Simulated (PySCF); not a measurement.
H9Si4, charge +1, singlet, geometry from GFN2-xTB (a state made from the parent by changing its charge); PySCF with CCSD(T)/STO-3G.

The PySCF input:
```python
from pyscf import gto, scf, cc

mol = gto.M(
    atom='''
Si   -0.680830    2.288759   -0.024943
Si   -0.003416   -0.000276    0.006874
Si    2.289218   -0.559697    0.367012
Si   -1.607299   -1.730174   -0.345911
H    -0.053327    2.901158   -1.196595
H    -0.211639    2.904555    1.216911
H    -2.140147    2.360888   -0.120085
H     3.100395    0.266492   -0.527761
H     2.488317   -1.981716    0.080275
H     2.574583   -0.265894    1.771849
H    -1.136565   -2.952002    0.308225
H    -1.700609   -1.908649   -1.795055
H    -2.888426   -1.305401    0.219791
''',
    basis='sto-3g',
    charge=1,
    spin=0,
    verbose=4,
)

mf = scf.RHF(mol)
mf.kernel()

mycc = cc.CCSD(mf)
mycc.kernel()
et = mycc.ccsd_t()
print('E(CCSD(T)) = %.10f' % (mycc.e_tot + et))
```

The log (banner, timings and long lists left out):

```
PySCF version 2.14.0

[INPUT] verbose = 4
[INPUT] num. atoms = 13
[INPUT] num. electrons = 64
[INPUT] charge = 1
[INPUT] spin (= nelec alpha-beta = 2S) = 0
[INPUT] symmetry False subgroup None
[INPUT] Mole.unit = angstrom
[INPUT] Symbol           X                Y                Z      unit          X                Y                Z       unit  Magmom
[INPUT]  1 Si    -0.680830000000   2.288759000000  -0.024943000000 AA   -1.286582237388   4.325127675133  -0.047135438725 Bohr   0.0
[INPUT]  2 Si    -0.003416000000  -0.000276000000   0.006874000000 AA   -0.006455304442  -0.000521564410   0.012989977380 Bohr   0.0
[INPUT]  3 Si     2.289218000000  -0.559697000000   0.367012000000 AA    4.325995059425  -1.057674042741   0.693552164429 Bohr   0.0
[INPUT]  4 Si    -1.607299000000  -1.730174000000  -0.345911000000 AA   -3.037354910287  -3.269555007843  -0.653677053474 Bohr   0.0
[INPUT]  5 H     -0.053327000000   2.901158000000  -1.196595000000 AA   -0.100773425045   5.482394064091  -2.261236832024 Bohr   0.0
[INPUT]  6 H     -0.211639000000   2.904555000000   1.216911000000 AA   -0.399939747277   5.488813463736   2.299628507971 Bohr   0.0
[INPUT]  7 H     -2.140147000000   2.360888000000  -0.120085000000 AA   -4.044291696310   4.461431730772  -0.226927761668 Bohr   0.0
[INPUT]  8 H      3.100395000000   0.266492000000  -0.527761000000 AA    5.858897427971   0.503596894388  -0.997323749227 Bohr   0.0
[INPUT]  9 H      2.488317000000  -1.981716000000   0.080275000000 AA    4.702237641099  -3.744900496669   0.151697764649 Bohr   0.0
[INPUT] 10 H      2.574583000000  -0.265894000000   1.771849000000 AA    4.865256754961  -0.502466838165   3.348309344084 Bohr   0.0
[INPUT] 11 H     -1.136565000000  -2.952002000000   0.308225000000 AA   -2.147796572766  -5.578475299168   0.582460834744 Bohr   0.0
[INPUT] 12 H     -1.700609000000  -1.908649000000  -1.795055000000 AA   -3.213685254970  -3.606823877925  -3.392162328531 Bohr   0.0
[INPUT] 13 H     -2.888426000000  -1.305401000000   0.219791000000 AA   -5.458334071073  -2.466850372733   0.415344794644 Bohr   0.0

nuclear repulsion = 305.560182843672
number of shells = 29
number of NR pGTOs = 135
number of NR cGTOs = 45
basis = sto-3g
ecp = {}

******** <class 'pyscf.scf.hf.RHF'> ********
method = RHF
initial guess = minao
damping factor = 0
level_shift factor = 0
DIIS = <class 'pyscf.scf.diis.CDIIS'>
diis_start_cycle = 1
diis_space = 8
diis_damp = 0
SCF conv_tol = 1e-09
SCF conv_tol_grad = None
SCF max_cycles = 50
direct_scf = True
direct_scf_tol = 1e-13
Set gradient conv threshold to 3.16228e-05
Initial guess from minao.
init E= -1146.3559574282
  HOMO = -0.278686108033939  LUMO = -0.0431343067083454  gap/eV = 6.40969
cycle= 1 E= -1147.47071780591  delta_E= -1.11  |g|= 0.24  |ddm|= 3.61
  HOMO = -0.526705136018635  LUMO = -0.120759340107169  gap/eV = 11.04635
cycle= 2 E= -1147.50443114915  delta_E= -0.0337  |g|= 0.0547  |ddm|= 0.592
  HOMO = -0.493128874596914  LUMO = -0.0501322397206933  gap/eV = 12.05455
cycle= 3 E= -1147.5063017306  delta_E= -0.00187  |g|= 0.0141  |ddm|= 0.119
  HOMO = -0.497081247099215  LUMO = -0.0546068965050825  gap/eV = 12.04034
cycle= 4 E= -1147.50646101693  delta_E= -0.000159  |g|= 0.00163  |ddm|= 0.0418
  HOMO = -0.497658920759831  LUMO = -0.0547675442047062  gap/eV = 12.05169
cycle= 5 E= -1147.50646364897  delta_E= -2.63e-06  |g|= 0.000308  |ddm|= 0.00467
  HOMO = -0.497623088402718  LUMO = -0.0546808822121625  gap/eV = 12.05307
cycle= 6 E= -1147.50646375254  delta_E= -1.04e-07  |g|= 4.4e-05  |ddm|= 0.000956
  HOMO = -0.497615377061888  LUMO = -0.0546603585141291  gap/eV = 12.05342
cycle= 7 E= -1147.50646375502  delta_E= -2.48e-09  |g|= 1.32e-05  |ddm|= 0.000146
  HOMO = -0.497615072538238  LUMO = -0.054660694741836  gap/eV = 12.05340
cycle= 8 E= -1147.50646375541  delta_E= -3.89e-10  |g|= 4.89e-06  |ddm|= 6.73e-05
  HOMO = -0.497615184241629  LUMO = -0.0546607393923372  gap/eV = 12.05340
Extra cycle  E= -1147.50646375545  delta_E= -4.09e-11  |g|= 2.99e-06  |ddm|= 1.51e-05
converged SCF energy = -1147.50646375545

******** <class 'pyscf.cc.ccsd.CCSD'> ********
CC2 = 0
CCSD nocc = 32, nmo = 45
max_cycle = 50
direct = 0
conv_tol = 1e-07
conv_tol_normt = 1e-05
diis_space = 6
diis_start_cycle = 0
diis_start_energy_diff = 1e+09
Init t2, MP2 energy = -1147.66966576783  E_corr(MP2) -0.163202012380967
Init E_corr(CCSD) = -0.163202012390119
cycle = 1  E_corr(CCSD) = -0.205405855893163  dE = -0.0422038435  norm(t1,t2) = 0.0683596
cycle = 2  E_corr(CCSD) = -0.220161573247734  dE = -0.0147557174  norm(t1,t2) = 0.0254854
cycle = 3  E_corr(CCSD) = -0.228510414407352  dE = -0.00834884116  norm(t1,t2) = 0.0103534
cycle = 4  E_corr(CCSD) = -0.228728772073886  dE = -0.000218357667  norm(t1,t2) = 0.00196585
cycle = 5  E_corr(CCSD) = -0.228680874422681  dE = 4.78976512e-05  norm(t1,t2) = 0.000936633
cycle = 6  E_corr(CCSD) = -0.228677928252956  dE = 2.94616973e-06  norm(t1,t2) = 0.000190739
cycle = 7  E_corr(CCSD) = -0.228675097813839  dE = 2.83043912e-06  norm(t1,t2) = 6.0045e-05
cycle = 8  E_corr(CCSD) = -0.228675195674666  dE = -9.78608266e-08  norm(t1,t2) = 2.16065e-05
cycle = 9  E_corr(CCSD) = -0.228674867952812  dE = 3.27721854e-07  norm(t1,t2) = 6.55401e-06
cycle = 10  E_corr(CCSD) = -0.228674872270201  dE = -4.31738875e-09  norm(t1,t2) = 1.79571e-06
CCSD converged
E(CCSD) = -1147.735138627717  E_corr = -0.2286748722702006
CCSD(T) correction = -0.00281765956918779
E(CCSD(T)) = -1147.7379562873
```
